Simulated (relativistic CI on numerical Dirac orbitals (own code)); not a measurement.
Radial parameters of Rn21+

These numbers are calculated, not measured: Dirac-Coulomb-Breit CI, orbitals from a KLI potential per configuration, a model potential for QED, unscaled Slater integrals (own radial code, finite nucleus).

Slater integrals F^k, G^k are unscaled and averaged over j, outside the closed core [Kr] 4d10; ζ comes from projecting the Hamiltonian with its Breit term on Σ l·s of the shell.

- 4f¹⁴5s²5p³: F^2(5p,5p) = 136300, ζ(5p) = 224610 cm⁻¹; <r>(5p) = 0.778, <r^2>(5p) = 0.6761 (bohr units).
- 4f¹⁴5s5p⁴: F^2(5p,5p) = 136320, G^1(5s,5p) = 175910, ζ(5p) = 223780 cm⁻¹; <r>(5s) = 0.7173, <r^2>(5s) = 0.5729, <r>(5p) = 0.7778, <r^2>(5p) = 0.6756 (bohr units).
- 4f¹⁴5s²5p²5d: F^2(5p,5p) = 136340, ζ(5p) = 225380, F^2(5p,5d) = 126690, G^1(5p,5d) = 157450, G^3(5p,5d) = 100590, ζ(5d) = 23721 cm⁻¹; <r>(5p) = 0.7776, <r^2>(5p) = 0.6754, <r>(5d) = 0.8607, <r^2>(5d) = 0.8307 (bohr units).

In this model ζ of a weakly bound d, f or g electron outside closed shells comes out too small, for d by up to a factor of two or three and at times with the wrong sign; that of an outer p electron is too small as well.

Averages of the first 10 configurations, taken without configuration mixing, which lowers the lowest level and can move excited configurations by several eV; other configurations of the list can lie among them:

```csv
Configuration,Parity,States,Average energy above the lowest level (eV)
4f¹⁴5s²5p³,odd,20,43.3
4f¹⁴5s5p⁴,even,30,128.3
4f¹⁴5s²5p²5d,even,150,148.5
4f¹⁴5s5p³5d,odd,400,231.0
4f¹⁴5s²5p²5f,odd,210,254.7
4f¹³5s²5p⁴,odd,210,182.7
4f¹⁴5s5p³5f,even,560,337.7
4f¹⁴5s²5p²5g,even,270,340.0
4f¹⁴5p⁴5d,even,150,319.7
4f¹⁴5s²5p²6s,even,30,248.4
```

Run time: the calculation behind this took 5.9 s on one thread of Arm Neoverse N1. The host was shared with other jobs, which can slow a run.
